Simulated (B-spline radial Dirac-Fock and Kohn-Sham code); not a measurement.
Calculated with an atomic code on a B-spline grid, using a relativistic independent-particle model: LDA orbitals of the hole state, radiative multipoles to third order, Auger rates from the Coulomb interaction with a continuum orbital, Dirac-Fock energies.

**Question.** A single inner-shell vacancy in a neutral atom gives this computed emission spectrum. Which element, which hole, and which lines?

```tsv
energy (eV)	relative intensity
16325.8	2.8
18292.6	100.0
20700.0	0.8
21413.5	22.9
21828.3	0.2
21909.3	0.2
22148.8	4.6
```

**Answer.** Plutonium (Z = 94), hole in L2 (2p1/2). In order of rising energy the lines are Lη (L2-M1), Lβ1 (L2-M4), Lγ5 (L2-N1), Lγ1 (L2-N4), L2-N6, L2-O1, Lγ6 (L2-O4).
